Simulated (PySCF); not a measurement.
C2H4N (SMILES [CH-]1CN1), charge -1, singlet, geometry from GFN2-xTB; CCSD/cc-pVDZ (PySCF).

Input for PySCF:
```python
from pyscf import gto, scf, cc

mol = gto.Mole()
mol.atom = '''
    C    -0.16079522   -0.43123962    0.82496890
    N    -0.04690199    0.84606507    0.03823031
    C    -0.06119334   -0.43157791   -0.65959021
    H     0.89857707    1.26186457    0.00389369
    H    -0.96343833   -0.59326471   -1.26661453
    H     0.87775281   -0.71036885    1.24431280
    H     0.84735364   -0.70378134   -1.24147629
'''
mol.basis = 'cc-pvdz'
mol.charge = -1
mol.verbose = 4
mol.max_memory = 1800
mol.build()

mf = scf.RHF(mol)
mf.kernel()

mycc = cc.CCSD(mf, frozen=3)
mycc.kernel()
print('E(CCSD) = %.10f' % mycc.e_tot)
```

Question: Write the output that PySCF gives for this input, abridged.

Answer: 
```
PySCF version 2.14.0

[INPUT] verbose = 4
[INPUT] num. atoms = 7
[INPUT] num. electrons = 24
[INPUT] charge = -1
[INPUT] spin (= nelec alpha-beta = 2S) = 0
[INPUT] symmetry False subgroup None
[INPUT] Mole.unit = angstrom
[INPUT] Symbol           X                Y                Z      unit          X                Y                Z       unit  Magmom
[INPUT]  1 C     -0.160795220000  -0.431239620000   0.824968900000 AA   -0.303858927939  -0.814924775862   1.558965282284 Bohr   0.0
[INPUT]  2 N     -0.046901990000   0.846065070000   0.038230310000 AA   -0.088631915797   1.598831265861   0.072244815557 Bohr   0.0
[INPUT]  3 C     -0.061193340000  -0.431577910000  -0.659590210000 AA   -0.115638653247  -0.815564051312  -1.246444851344 Bohr   0.0
[INPUT]  4 H      0.898577070000   1.261864570000   0.003893690000 AA    1.698064564114   2.384578443592   0.007358007714 Bohr   0.0
[INPUT]  5 H     -0.963438330000  -0.593264710000  -1.266614530000 AA   -1.820634581608  -1.121107821270  -2.393554567095 Bohr   0.0
[INPUT]  6 H      0.877752810000  -0.710368850000   1.244312800000 AA    1.658712415967  -1.342402573922   2.351410405291 Bohr   0.0
[INPUT]  7 H      0.847353640000  -0.703781340000  -1.241476290000 AA    1.601266310253  -1.329953984179  -2.346050178241 Bohr   0.0

nuclear repulsion = 68.6224803474057
number of shells = 27
number of NR pGTOs = 106
number of NR cGTOs = 62
basis = cc-pvdz
ecp = {}

******** <class 'pyscf.scf.hf.RHF'> ********
method = RHF
initial guess = minao
damping factor = 0
level_shift factor = 0
DIIS = <class 'pyscf.scf.diis.CDIIS'>
diis_start_cycle = 1
diis_space = 8
diis_damp = 0
SCF conv_tol = 1e-09
SCF conv_tol_grad = None
SCF max_cycles = 50
direct_scf = True
direct_scf_tol = 1e-13
Set gradient conv threshold to 3.16228e-05
Initial guess from minao.
init E= -132.779997599217
  HOMO = -0.151248157832094  LUMO = 0.123601105778165  gap/eV = 7.47903
cycle= 1 E= -132.304982618988  delta_E= 0.475  |g|= 0.376  |ddm|= 2.47
  HOMO = 0.0265089372377938  LUMO = 0.368888913913323  gap/eV = 9.31663
cycle= 2 E= -132.343208303494  delta_E= -0.0382  |g|= 0.161  |ddm|= 0.662
  HOMO = -0.0309060724424692  LUMO = 0.375849913772568  gap/eV = 11.06839
cycle= 3 E= -132.350084880166  delta_E= -0.00688  |g|= 0.0445  |ddm|= 0.187
  HOMO = -0.0284333176679943  LUMO = 0.377897078122674  gap/eV = 11.05681
cycle= 4 E= -132.350935808471  delta_E= -0.000851  |g|= 0.0115  |ddm|= 0.0961
  HOMO = -0.0284393646442429  LUMO = 0.377091030354681  gap/eV = 11.03504
cycle= 5 E= -132.35103113681  delta_E= -9.53e-05  |g|= 0.00506  |ddm|= 0.044
  HOMO = -0.0290788456389239  LUMO = 0.377237394147875  gap/eV = 11.05643
cycle= 6 E= -132.351049795942  delta_E= -1.87e-05  |g|= 0.00176  |ddm|= 0.0213
  HOMO = -0.0290470993009069  LUMO = 0.37728779764016  gap/eV = 11.05694
cycle= 7 E= -132.351052922352  delta_E= -3.13e-06  |g|= 0.00036  |ddm|= 0.0115
  HOMO = -0.0291357833694121  LUMO = 0.377262213160211  gap/eV = 11.05865
cycle= 8 E= -132.351053045578  delta_E= -1.23e-07  |g|= 8.94e-05  |ddm|= 0.00216
  HOMO = -0.0291250376444632  LUMO = 0.377267151523305  gap/eV = 11.05849
cycle= 9 E= -132.351053053184  delta_E= -7.61e-09  |g|= 2.48e-05  |ddm|= 0.000442
  HOMO = -0.029126146664606  LUMO = 0.377265742937373  gap/eV = 11.05849
cycle= 10 E= -132.351053053766  delta_E= -5.82e-10  |g|= 1.07e-05  |ddm|= 0.000104
  HOMO = -0.0291240625881608  LUMO = 0.377266482947381  gap/eV = 11.05845
Extra cycle  E= -132.351053053836  delta_E= -6.96e-11  |g|= 5.17e-06  |ddm|= 2.75e-05
converged SCF energy = -132.351053053836

******** <class 'pyscf.cc.ccsd.CCSD'> ********
CC2 = 0
CCSD nocc = 9, nmo = 59
frozen orbitals 3
max_cycle = 50
direct = 0
conv_tol = 1e-07
conv_tol_normt = 1e-05
diis_space = 6
diis_start_cycle = 0
diis_start_energy_diff = 1e+09
Init t2, MP2 energy = -132.805463140254  E_corr(MP2) -0.454410086417878
Init E_corr(CCSD) = -0.454410086432533
cycle = 1  E_corr(CCSD) = -0.469490429260934  dE = -0.0150803428  norm(t1,t2) = 0.0496021
cycle = 2  E_corr(CCSD) = -0.480965587263929  dE = -0.011475158  norm(t1,t2) = 0.0162575
cycle = 3  E_corr(CCSD) = -0.483443729608216  dE = -0.00247814234  norm(t1,t2) = 0.00757219
cycle = 4  E_corr(CCSD) = -0.484700980244329  dE = -0.00125725064  norm(t1,t2) = 0.00297439
cycle = 5  E_corr(CCSD) = -0.484648314188905  dE = 5.26660554e-05  norm(t1,t2) = 0.00164819
cycle = 6  E_corr(CCSD) = -0.484535406680823  dE = 0.000112907508  norm(t1,t2) = 0.000701226
cycle = 7  E_corr(CCSD) = -0.484557495679463  dE = -2.20889986e-05  norm(t1,t2) = 0.00030574
cycle = 8  E_corr(CCSD) = -0.484566256664492  dE = -8.76098503e-06  norm(t1,t2) = 9.06633e-05
cycle = 9  E_corr(CCSD) = -0.484564019865812  dE = 2.23679868e-06  norm(t1,t2) = 4.84345e-05
cycle = 10  E_corr(CCSD) = -0.484563761786129  dE = 2.58079682e-07  norm(t1,t2) = 1.97698e-05
cycle = 11  E_corr(CCSD) = -0.484563067720341  dE = 6.94065789e-07  norm(t1,t2) = 8.27869e-06
cycle = 12  E_corr(CCSD) = -0.484562903111876  dE = 1.64608465e-07  norm(t1,t2) = 2.64397e-06
cycle = 13  E_corr(CCSD) = -0.48456284175655  dE = 6.13553253e-08  norm(t1,t2) = 1.3598e-06
CCSD converged
E(CCSD) = -132.8356158955925  E_corr = -0.4845628417565503
E(CCSD) = -132.8356158956
```
